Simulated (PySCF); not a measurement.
C2H11NSi3, SMILES [SiH2]1CC[SiH2]N1[SiH3]. Heavy atoms are numbered as in [SiH3:1][N:2]1[SiH2:3][CH2:4][CH2:5][SiH2:6]1. Hydrogens are named by the atom that carries them.

Coordinates come from a PBE0-D3(BJ)/def2-SVP optimisation. The structure was generated by enumeration, and PubChem lists no compound with its InChIKey, so it may never have been made. Other conformers were not sampled.

The numbers are results of PySCF with PBE/def2-TZVP, not measurements.

Atomic charges (e), one atom of each kind:

| atom | IAO | Löwdin | meta-Löwdin |
|---|---|---|---|
| Si1 (SiH3) | 0.69 | 0.16 | 0.54 |
| N2 | -0.99 | -0.15 | -0.82 |
| Si3 (SiH2) | 0.84 | 0.21 | ___ |
| C4 (CH2) | -0.54 | -0.39 | -0.44 |
| H on Si1 | -0.12 | -0.03 | ___ |
| H on Si3 | -0.13 | -0.03 | ___ |
| H on C4 | 0.16 | 0.14 | 0.13 |

Task: Fill in the missing entries. (Estimate from the structure and the level; the computed values follow.)

Result: 
- Si3 (SiH2), meta-Löwdin: 0.68
- H on Si1, meta-Löwdin: -0.09
- H on Si3, meta-Löwdin: -0.10

Task: Give the Mayer and Wiberg (Löwdin basis) orders of the bonds. (The exact figures need the calculation; the answer reports its results.)

Result: 
| bond | Mayer | Wiberg |
|---|---|---|
| Si1–N2 | 1.12 | 1.36 |
| N2–Si3 | 1.11 | 1.27 |
| Si3–C4 | 1.02 | 1.11 |
| C4–C5 | 0.97 | 1.26 |
| N2–Si6 | 1.10 | 1.26 |
| C5–Si6 | 1.02 | 1.11 |
